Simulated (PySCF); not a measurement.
Al(Me)(OH)2(OH2) (CH7AlO3), SMILES O.[CH3][Al]([OH])[OH] (of its parts, which are bonded in the computed structure), neutral, multiplicity 1.

Geometry optimised at PBE0-D3(BJ)/def2-SVP. One conformer was computed; it need not be the lowest.

Two levels are set side by side: PBE/def2-TZVP (PySCF) and HF/def2-TZVP (PySCF). Same geometry, gas phase. Differences are taken from unrounded values.

| quantity | HF | PBE | PBE minus HF |
|---|---|---|---|
| orbital gap (eV) | 13.93 | 5.62 | -8.31 |
| highest occupied level (eV) | -11.00 | -6.21 | 4.79 |
| lowest empty level (eV) | 2.93 | -0.59 | -3.53 |
| dipole moment (D) | 0.72 | 0.74 | 0.02 |
| mean polarisability (bohr³) | 43.9 | 52.7 | 8.7 |

Without exact exchange PBE keeps part of each electron's self-repulsion, which lifts occupied levels and narrows the gap. PBE's more diffuse valence density responds more strongly to a field. Differences between two approximate levels are no errors against the true value.

Rough cost on one machine, each run with all the roots and properties that it gave: HF against PBE about 1/4.
